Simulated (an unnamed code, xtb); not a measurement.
PBE against B3LYP (VWN5) for CH8OSi2 (SMILES OC[SiH2][SiH3]), multiplicity 1. Each level is taken at its own relaxed geometries (xtb for GFN2-xTB; the unnamed code for the rest; where no basis is named, def2-TZVP; DFT functionals carry a dispersion term only where D3 is named).

The structure compared is the lowest at B3LYP (VWN5) among those that both levels reach and that pass the checks made (modes over 15 cm⁻¹, clear bonding, no singlet with degenerate open orbitals and, where defined, T1 under 0.022 for singlets or 0.03 for open shells and <S²> within 0.1 of the pure value). Its geometry at B3LYP (VWN5):

```xyz
12

O      1.5741    -0.2282    -1.2313
C      1.5309     0.0869     0.1652
Si    -0.1352    -0.5169     0.8558
Si    -1.9391     0.3271    -0.3947
H      2.4210     0.0549    -1.5931
H      2.3501    -0.3990     0.7113
H      1.6234     1.1676     0.3351
H     -0.1670    -2.0016     0.8667
H     -0.2273    -0.0464     2.2644
H     -3.2174     0.0290     0.3011
H     -1.8216     1.8015    -0.5321
H     -1.9920    -0.2748    -1.7483
```
Charge 0, spin multiplicity 1.

At PBE another end (same bonds; that end against this one: another conformation, O–C–Si–Si torsions 177° against 53°; C1) lies 0.3 kcal/mol lower; it is left out because the other level gives no like end that passes the checks.

```tsv
quantity	GFN2-xTB	PBE	B3LYP (VWN5)	PBE − B3LYP (VWN5)
OC[SiH2][SiH3] (Cs) above OC[SiH2][SiH3] (C1) [another conformation, O–C–Si–Si torsions 180° against 53°] (kcal/mol)	1.5	0.3	0.4	-0.1
mean C–H bond (Å)	1.096	1.107	1.098	+0.009
mean C–Si bond (Å)	1.912	1.907	1.902	+0.006
mean O–C bond (Å)	1.421	1.436	1.432	+0.003
mean O–H bond (Å)	0.963	0.972	0.963	+0.009
mean Si–H bond (Å)	1.469	1.498	1.485	+0.013
mean Si–Si bond (Å)	2.309	2.350	2.352	-0.002
highest mode (cm⁻¹)	3541	3682	3787	-105
harmonic zero-point energy (kcal/mol)	50.25	50.54	52.21	-1.67
```

Energy differences are electronic, without zero-point terms. The ab initio and DFT runs are restricted. Only some starts were tried; other isomers or loose complexes may lie lower. Modes are matched by rank, not by symmetry. 

B3LYP (VWN5) is itself an approximate functional, so these are differences between two approximations. Differences are taken before rounding.
Bonds are judged by distance (1.2 times the sum of covalent radii, 1.32 for bridging hydrogen, 1.5 where pieces are held stiffly; atoms across a flat four-ring of two O, N, S or halogen bridges, and doubly bridged s-block atoms, are not joined).
